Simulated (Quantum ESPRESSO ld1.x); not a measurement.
Values are calculated unless marked as measured or tabulated.
Fr+, configuration [Rn]. Level of theory: Dirac Kohn-Sham, relativistic LDA (MacDonald-Vosko exchange, VWN5 correlation), spin-unpolarised, spherical densities, point nucleus (ld1.x of Quantum ESPRESSO 7.5).

Spin-orbit splittings of the eigenvalues, e(l+1/2) - e(l-1/2), with zeta = 2 splitting/(2l+1) and mean radii in bohr:

2p: occ. 6; splitting (eV) 2867; zeta (eV) 1911; <r> j=l-1/2 0.05033; <r> j=l+1/2 0.05984
3p: occ. 6; splitting (eV) 651.4; zeta (eV) 434.3; <r> j=l-1/2 0.1511; <r> j=l+1/2 0.1683
3d: occ. 10; splitting (eV) 136.5; zeta (eV) 54.62; <r> j=l-1/2 0.1455; <r> j=l+1/2 0.1507
4p: occ. 6; splitting (eV) 165.2; zeta (eV) 110.1; <r> j=l-1/2 0.3505; <r> j=l+1/2 0.3860
4d: occ. 10; splitting (eV) 30.89; zeta (eV) 12.36; <r> j=l-1/2 0.3856; <r> j=l+1/2 0.3966
4f: occ. 14; splitting (eV) 7.611; zeta (eV) 2.175; <r> j=l-1/2 0.3945; <r> j=l+1/2 0.4002
5p: occ. 6; splitting (eV) 35.68; zeta (eV) 23.79; <r> j=l-1/2 0.7903; <r> j=l+1/2 0.8733
5d: occ. 10; splitting (eV) 4.971; zeta (eV) 1.988; <r> j=l-1/2 1.017; <r> j=l+1/2 1.050
6p: occ. 6; splitting (eV) 4.644; zeta (eV) 3.096; <r> j=l-1/2 2.044; <r> j=l+1/2 2.324

The run behind this took 2 s of wall time on one thread (processor not recorded).
